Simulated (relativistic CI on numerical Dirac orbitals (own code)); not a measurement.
## Inner-shell lines of Au LVIII

These numbers are calculated, not measured: Dirac-Coulomb-Breit CI, orbitals from a KLI potential per configuration, QED by a radiative potential, unscaled Slater integrals (own radial code, finite nucleus).

Configurations in the expansion (outside the closed core 1s2 2p6 3s2 3p6): 2s²3d⁴, 2s3d⁴4p. Levels of other configurations are missing.

The table holds the strongest lines. The upper levels have an inner-shell vacancy. Auger decay, open to those above the ionisation limit, is not computed, and radiative decays to configurations outside the model are missing too. Absolute energies can be off by a few tenths of a per cent, so close lines can change order. LS names give the leading component, which can be well under half, for lower levels too. Brackets number the levels in order of energy.

| E (eV) | Upper | Lower | A (s⁻¹) | gA (s⁻¹) |
| --- | --- | --- | --- | --- |
| 14779.0 | 2s3d⁴4p ³G°5 [39] | 2s²3d⁴ ³F4 [3] | 1.61e+14 | 1.77e+15 |
| 14780.4 | 2s3d⁴4p ⁵I°6 [63] | 2s²3d⁴ ³H5 [10] | 1.36e+14 | 1.77e+15 |
| 14782.3 | 2s3d⁴4p ³I°7 [65] | 2s²3d⁴ ¹I6 [11] | 1.62e+14 | 2.43e+15 |
| 14782.7 | 2s3d⁴4p ³G°5 [94] | 2s²3d⁴ ³F4 [17] | 1.59e+14 | 1.75e+15 |
| 14784.9 | 2s3d⁴4p ³H°6 [141] | 2s²3d⁴ ³G5 [23] | 1.28e+14 | 1.67e+15 |
| 14786.4 | 2s3d⁴4p ⁵F°5 [136] | 2s²3d⁴ ⁵D4 [20] | 1.42e+14 | 1.56e+15 |
| 14787.7 | 2s3d⁴4p ³I°7 [143] | 2s²3d⁴ ³H6 [22] | 1.62e+14 | 2.43e+15 |
| 14791.7 | 2s3d⁴4p ³H°5 [169] | 2s²3d⁴ ¹G4 [29] | 1.60e+14 | 1.76e+15 |
| 14794.5 | 2s3d⁴4p ³G°5 [268] | 2s²3d⁴ ³F4 [32] | 1.63e+14 | 1.79e+15 |
| 14955.6 | 2s3d⁴4p ³H°6 [204] | 2s²3d⁴ ¹I6 [11] | 1.41e+14 | 1.83e+15 |
| 14957.5 | 2s3d⁴4p ³F°4 [303] | 2s²3d⁴ ³G5 [23] | 1.63e+14 | 1.47e+15 |
| 14957.9 | 2s3d⁴4p ³G°5 [208] | 2s²3d⁴ ¹I6 [11] | 1.53e+14 | 1.68e+15 |
| 14959.8 | 2s3d⁴4p ³H°6 [305] | 2s²3d⁴ ³H6 [22] | 1.44e+14 | 1.87e+15 |
| 14962.6 | 2s3d⁴4p ³G°5 [307] | 2s²3d⁴ ³H6 [22] | 1.44e+14 | 1.58e+15 |
| 14966.7 | 2s3d⁴4p ³H°5 [243] | 2s²3d⁴ ³G4 [14] | 1.50e+14 | 1.65e+15 |
| 14969.0 | 2s3d⁴4p ³I°7 [234] | 2s²3d⁴ ¹I6 [11] | 1.60e+14 | 2.39e+15 |
| 14971.0 | 2s3d⁴4p ³G°5 [270] | 2s²3d⁴ ³F4 [17] | 1.63e+14 | 1.79e+15 |
| 14974.5 | 2s3d⁴4p ⁵F°5 [312] | 2s²3d⁴ ⁵D4 [20] | 1.39e+14 | 1.53e+15 |
| 14975.2 | 2s3d⁴4p ³I°7 [328] | 2s²3d⁴ ³H6 [22] | 1.56e+14 | 2.34e+15 |
| 14978.4 | 2s3d⁴4p ³G°5 [382] | 2s²3d⁴ ³F4 [32] | 1.54e+14 | 1.70e+15 |

Time and hardware: the run behind this took 0.99 s of wall time on one thread (processor not recorded).
